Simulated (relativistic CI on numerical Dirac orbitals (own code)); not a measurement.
Slater and spin-orbit integrals, Rf⁵⁺

Method of calculation: Dirac-Coulomb-Breit CI, orbitals from a KLI potential per configuration, model QED, valence Slater integrals scaled by 0.85, P86 correlation energy added to each configuration (own radial code, finite nucleus).

Slater integrals F^k, G^k are unscaled and averaged over j, outside the closed core [Xe] 4f14 5d10 6s2; ζ comes from projecting the Hamiltonian with its Breit term on Σ l·s of the shell.

- 5f13 6p6: ζ(5f) = 6686.4 cm⁻¹; <r>(5f) = 0.9101, <r^2>(5f) = 0.9785 (bohr units).
- 5f14 6p5: ζ(6p) = 122570 cm⁻¹; <r>(6p) = 1.381, <r^2>(6p) = 2.142 (bohr units).
- 5f13 6p5 6d: ζ(5f) = 6659.2, F^2(5f,6p) = 71542, G^2(5f,6p) = 41771, G^4(5f,6p) = 31865, ζ(6p) = 127030, F^2(5f,6d) = 42219, F^4(5f,6d) = 22028, G^1(5f,6d) = 18199, G^3(5f,6d) = 15353, G^5(5f,6d) = 12096, F^2(6p,6d) = 59208, G^1(6p,6d) = 64747, G^3(6p,6d) = 41268, ζ(6d) = 5459.6 cm⁻¹; <r>(5f) = 0.9047, <r^2>(5f) = 0.9655, <r>(6p) = 1.364, <r^2>(6p) = 2.09, <r>(6d) = 1.867, <r^2>(6d) = 3.917 (bohr units).

In this model ζ of a weakly bound d, f or g electron outside closed shells comes out too small, for d by up to a factor of two or three and at times with the wrong sign; that of an outer p electron is too small as well.

Averages of the first 10 configurations, taken without configuration mixing, which lowers the lowest level and can move excited configurations by several eV; other configurations of the list can lie among them:

```tsv
Configuration	Parity	States	Average energy above the lowest level (eV)
5f13 6p6	odd	14	1.3
5f14 6p5	odd	6	19.0
5f13 6p5 6d	even	840	43.3
5f12 6p6 6d	even	910	27.9
5f12 6p6 7s	even	182	32.3
5f12 6p6 5g	even	1638	65.6
5f13 6p5 6f	odd	1176	69.8
5f12 6p6 7p	odd	546	43.6
5f13 6p5 7s	even	168	47.1
5f12 6p6 7d	even	910	55.7
```

Run time: the calculation behind this took 1.6 s on one thread of Arm Neoverse V2. The host was shared, so the time is rough.
